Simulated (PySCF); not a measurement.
Calculation: TPSSh-D3(BJ)/def2-TZVP // PBE-D3(BJ)/def2-SVP (PySCF 2.14.0). Gas-phase values, no solvent. 

Reference species: [Ti(CH3)4] (neutral, multiplicity 1).

```json
{
 "charge on the central atom (meta-Löwdin)": "1.29 e",
 "mean_distance_from_the_central_atom_to_its_bonded_neighbours": "2.070 Å",
 "HOMO–LUMO gap": "4.79 eV",
 "coordination_number": "4"
}
```

Changed species: [Ti(H)4] (4 of 4 CH3 replaced by H; the reference has 0 of 4 CH3 replaced by H).

**Question.** Predict the effect on the charge on the central atom (meta-Löwdin), mean distance from the central atom to its bonded neighbours, HOMO–LUMO gap and coordination number.

**Answer.** the charge on the central atom (meta-Löwdin) falls by 0.25 e, to 1.04 e; the mean distance from the central atom to its bonded neighbours drops by 0.368 Å, to 1.702 Å; the HOMO–LUMO gap decreases by 0.16 eV, to 4.63 eV; the coordination number hardly moves.
